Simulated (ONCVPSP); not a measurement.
## Debugging a pseudopotential input (palladium (Pd), ONCVPSP 4.0.1)

Command:

```bash
oncvpsp.x < Pd.dat > Pd.out
```

Input:

```
# ATOM AND REFERENCE CONFIGURATION
# atsym  z   nc   nv     iexc    psfile
  Pd 46.00    6    3        3      upf
#
#   n    l    f
    1    0    2.00
    2    0    2.00
    2    1    6.00
    3    0    2.00
    3    1    6.00
    3    2   10.00
    4    0    2.00
    4    1    6.00
    4    2    9.00
#
# PSEUDOPOTENTIAL AND OPTIMIZATION
# lmax
    2
#
#   l,   rc,      ep,       ncon, nbas, qcut
    0    1.30    0.00    4    9    7.90
    1    1.05    0.00    4    7    8.90
    2    1.30    0.00    1    8    7.00
#
# LOCAL POTENTIAL
# lloc, lpopt,  rc(5),   dvloc0
    4    1    1.05   -1.00
#
# VANDERBILT-KLEINMAN-BYLANDER PROJECTORs
# l, nproj, debl
    0    1    1.60
    1    3    1.00
    2    2    2.30
#
# MODEL CORE CHARGE
# icmod, fcfact, rcfact
    1    0.45    0.00
#
# LOG DERIVATIVE ANALYSIS
# epsh1, epsh2, depsh
   -5.00    5.00    0.04
#
# OUTPUT GRID
# rlmax, drl
    6.00    0.01
#
# TEST CONFIGURATIONS
# ncnf
    4
# nvcnf
#   n    l    f
    3
    4    0    2.00
    4    1    6.00
    4    2   10.00
#
    3
    4    0    2.00
    4    1    6.00
    4    2    8.00
#
    3
    4    0    2.00
    4    1    6.00
    4    2    7.00
#
    3
    4    0    2.00
    4    1    5.00
    4    2   10.00
#
```

This is an input that runs to its end, with one change: ncon of l = 2 set to 1. The unchanged file is no sound one. Note: ghosts flagged at negative energy: p at -359.3 eV; GHOST(+) flags only above 600 eV. A true bound ghost makes a file unfit for plane-wave use.

How does the run end?

The program refuses the input: "test_data: must have 3 <= ncon <= 5, l= 2".

```
ONCVPSP  (Optimized Norm-Conservinng Vanderbilt PSeudopotential)
scalar-relativistic version 4.0.1

test_data: must have 3 <= ncon <= 5, l=   2
test_data: must have ncon+3 <= nbas <= ncon+5, l=   2
 for nproj=2
ERROR: test_data found   2 ERROR; stopping
```
